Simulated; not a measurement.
Reactions of C₂H₇BGeO (`BO[C](=C)[GeH3]`).

Calculated with an electronic-structure code (gas phase, PBE0-D4/def2-TZVP geometries, no zero-point term in ΔE). CBS: MP2 limit from def2 TZ/QZ plus the TZ coupled-cluster correction, frozen cores. This one scheme is used for every species. For Ge outer-core shells are correlated without core-valence functions, which leaves a few kJ/mol of doubt a bond. Scalar relativity is left out up to krypton. One conformer a species, not always the lowest.

Q: Order these by ΔE at CCSD(T)/CBS, lowest first. (Estimate.)
A. `BO[C](=C)[GeH3]` + `O[SiH2]S` → `O[SiH2][S][GeH3]` + `BOC=C`
B. `BO[C](=C)[GeH3]` + `C[SiH2]O` → `O[SiH2][CH2][GeH3]` + `BOC=C`
C. `BO[C](=C)[GeH3]` → `B[CH]1C[O][GeH2]1`
D. `BO[C](=C)[GeH3]` + H₂S → `C=[C](S)[GeH3]` + `BO`
E. `BO[C](=C)[GeH3]` → `BOC=C` + `[GeH2]`
F. `BO[C](=C)[GeH3]` → `BC(=C)[O][GeH3]`

A: A (-65.0 kJ/mol), D (-34.8 kJ/mol), B (-10.3 kJ/mol), C (+47.0 kJ/mol), F (+76.6 kJ/mol), E (+152.4 kJ/mol).

Largest T1 diagnostic: 0.014, for `BOC=C`.

Wall-clock times of runs on species here: PBE0-D4/def2-TZVP vibrational analysis (8 runs), 2.9 s to 4.9 min each. They ran on 2 to 4 threads of AMD EPYC 7571 or virtual AMD Turin (where recorded). Some shared hosts; development build.
